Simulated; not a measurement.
Total energies of Co(OMe)2 (C₂H₆CoO₂) from the program at PBE0-D4/def2-TZVPD, gas phase (1 Eh = 27.2114 eV = 2625.5 kJ/mol). The reference geometry is relaxed at r2SCAN-D4/def2-SVP.

| state | geometry | energy (Eh) |
| --- | --- | --- |
| charge 0 quartet | reference | -1612.66946 |
| charge -1 triplet | reference | -1612.69734 |
| free Co atom (quartet) | – | -1382.49080 |
| free O atom (triplet) | – | -75.01925 |
| free C atom (triplet) | – | -37.80543 |
| free H atom (doublet) | – | -0.50104 |

Other spin states of the ions weren't run at this level and may lie lower.

Work out the vertical electron affinity, to the triplet.

E(charge 0 quartet) − E(charge -1 triplet) = -1612.66946 − (-1612.69734) = 0.02788 Eh = 0.76 eV.

What is the binding energy per atom against free atoms?

Atoms: 1 × (-1382.49080) + 2 × (-75.01925) + 2 × (-37.80543) + 6 × (-0.50104) = -1611.14640 Eh. Binding: -1611.14640 − (-1612.66946) = 1.52306 Eh = 41.44 eV, or 3.77 eV for each of 11 atoms (no zero-point energy, no counterpoise term).

At PBE0-D4/def2-TZVPD the highest occupied level of the charge -1 triplet lies above zero (up to 0.50 eV). By energy differences its removal costs 0.76 eV (vertical, to the charge 0 quartet, at PBE0-D4/def2-TZVPD); a positive level beside a positive removal energy at the same level points to self-interaction error.

Time and hardware: of two timed runs behind this (PBE0-D4/def2-TZVPD single point; inputs of 11 atoms), the shorter took 17 s of wall time and the longer 25 s, on 4 threads of AMD EPYC 9R14. Launch command: `dft run in.yaml --threads 4 --pin off --events-out ev --progress --plain --max-ram 8704MiB`. The hosts were shared, and the program was a development build.
